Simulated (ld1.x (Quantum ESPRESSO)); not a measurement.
Si (Z = 14) PAW: all-electron and pseudo phase curves

* Element: silicon
* Generator: ld1.x (Quantum ESPRESSO) 7.5
* Type: PAW
* Functional: PBEsol
* Relativity: scalar-relativistic
* Frozen core: [Ne]
* Valence charge: 4
* Reference configuration: 3s2 3p2
* Partial waves: 3s (bound): rcut 1.20, rcutus 1.45 bohr; 3s channel at 1.55 Ry: rcut 1.20, rcutus 1.45 bohr; 3p (bound): rcut 1.65, rcutus 2.20 bohr; 3p channel at 0.15 Ry: rcut 1.65, rcutus 2.20 bohr; 3d channel at -0.05 Ry: rcut 1.65, rcutus 2.25 bohr
* Local potential: all-electron potential smoothed inside 2.10 bohr (lloc = -1)
* Core correction: Bessel-smoothed model core, default radius (core density twice the valence density)
* Augmentation charge: PSQ, radius 1.15 bohr

The phase is arctan(r·u′/u) with u = r·R(r), unwrapped; energies in Ry, scanned from -3 to 5 Ry. A pole is an energy at which the radial function vanishes at the test radius. The pseudo phase is shifted by a multiple of π to meet the all-electron one at the reference energy, and phase errors are pseudo minus all-electron; the curves can meet again beyond the range given. Levels narrower than the energy grid can be missing from the lists of poles.

Task: For each channel, where are the poles, and over which energies does the pseudopotential scatter like the atom?

Result:

```
channel  radius (bohr)  reference energy (Ry)  poles, all-electron  poles, pseudo  unbroken range about the reference energy with phases within 0.05 rad  phase error 1 Ry above the reference energy (rad)
      s           2.44                  -0.79                 0.47           0.47                                                        the whole range                                             +0.000
      p           2.44                  -0.30                 1.36           1.36                                                              below 4.0                                             -0.000
      d           2.44                  -0.05                 2.33           2.44                                                              below 3.5                                             +0.012
```

Note: ghost state, extra bound levels that the all-electron valence spectrum of the same l lacks: s at -124.4 eV. A true bound ghost makes a file unfit for plane-wave use.

Phases in the s channel:

| E (Ry) | all-electron | pseudo |
| --- | --- | --- |
| -3.00 | 1.258 | 1.258 |
| -2.52 | 1.199 | 1.199 |
| -2.04 | 1.092 | 1.092 |
| -1.56 | 0.838 | 0.838 |
| -1.08 | -0.044 | -0.044 |
| -0.60 | -1.102 | -1.102 |
| -0.12 | -1.419 | -1.419 |
| 0.36 | -1.550 | -1.550 |
| 0.84 | -1.629 | -1.629 |
| 1.32 | -1.691 | -1.691 |
| 1.80 | -1.753 | -1.753 |
| 2.28 | -1.826 | -1.826 |
| 2.76 | -1.933 | -1.933 |
| 3.24 | -2.129 | -2.128 |
| 3.72 | -2.595 | -2.591 |
| 4.20 | -3.535 | -3.526 |
| 4.68 | -4.135 | -4.129 |

Timing: the calculation behind this took 1.7 s (wall time) on one thread (processor not recorded).
